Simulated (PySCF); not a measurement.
Molecule: `N1=CC(Br)=CN1`, C$_{3}$H$_{3}$BrN$_{2}$.

Geometry:
| atom | x (Å) | y (Å) | z (Å) |
| --- | --- | --- | --- |
| Br1 | 2.403 | 0.061 | 1.393 |
| C2 | 0.801 | -0.051 | 0.451 |
| C3 | 0.215 | -1.200 | -0.126 |
| N4 | -0.928 | -0.895 | -0.720 |
| N5 | -1.078 | 0.411 | -0.535 |
| C6 | -0.071 | 0.982 | 0.164 |
| H7 | 0.591 | -2.222 | -0.122 |
| H8 | -1.898 | 0.872 | -0.908 |
| H9 | -0.037 | 2.042 | 0.402 |

Geometry PBE0-D3(BJ)/def2-SVP throughout; GIAO in PySCF 2.14, gas phase, one conformer, non-relativistic; equivalent atoms averaged; functional PBE0.

Problem. How do the shifts δ (against HBr, TMS, NH3 at the same level) depend on the basis set? (ppm; last column core-seconds on shared hosts with different chips, so compare them loosely)

Solution. 
```
  basis set  functions    Br1     C3     C6     C2     N4     N5    H8    H7    H9  core-s
     STO-3G         46  113.2  114.0  109.3  103.4  246.0  117.7  8.56  7.01  6.32     3.5
   pcSseg-0         76  183.8  152.5  139.6  122.4  361.1  216.2  8.25  7.27  7.01     6.3
      6-31G         78  108.0  135.3  123.6  111.0  308.8  185.6  8.50  7.25  7.14     6.7
     6-31G*        108  155.7  132.4  120.0  106.2  290.7  184.5  8.53  7.07  6.97     9.9
    cc-pVDZ        112  220.7  137.0  124.8  112.4  316.2  203.6  8.80  7.20  7.12      11
   def2-SVP        117  230.7  136.3  123.1  111.5  316.1  201.2  8.66  7.06  6.95      11
   pcSseg-1        141  275.3  144.9  131.5  114.2  341.5  220.1  9.13  7.50  7.40      20
aug-cc-pVDZ        178  217.4  138.2  124.4  111.7  311.7  202.5  9.46  7.56  7.43      25
  def2-TZVP        221  248.8  144.4  130.1  116.2  335.4  217.3  9.23  7.51  7.42      36
    cc-pVTZ        235  242.7  143.6  129.2  114.4  334.8  216.3  9.34  7.46  7.39      45
   pcSseg-2        285  279.6  149.5  134.7  119.5  341.3  220.6  9.48  7.59  7.45      38
```

Problem. Which nucleus moves most, in ppm?

Solution. Br1 (bromine bonded to C): from 108.0 ppm with 6-31G to 279.6 ppm with pcSseg-2. The smallest spread is 0.58 ppm, at H7. Proton shifts span only some 12 ppm, so a few tenths of a ppm matter as much there as several ppm in carbon.

Problem. Taking the largest basis, pcSseg-2 (285 functions), as the yardstick, rank the others by their worst heavy-atom deviation.

Solution. pcSseg-1 5.2 ppm (141 functions), def2-TZVP 30.8 ppm (221 functions), cc-pVTZ 36.9 ppm (235 functions), def2-SVP 48.9 ppm (117 functions), cc-pVDZ 58.8 ppm (112 functions), aug-cc-pVDZ 62.2 ppm (178 functions), pcSseg-0 95.8 ppm (76 functions), 6-31G* 123.8 ppm (108 functions), STO-3G 166.4 ppm (46 functions), 6-31G 171.6 ppm (78 functions).

Relativistic effects, spin–orbit coupling among them, are left out; they matter for Br and for the light atoms bonded to it.

A small basis that lands close on one nucleus may do so by chance; judge by the trend and by all nuclei.
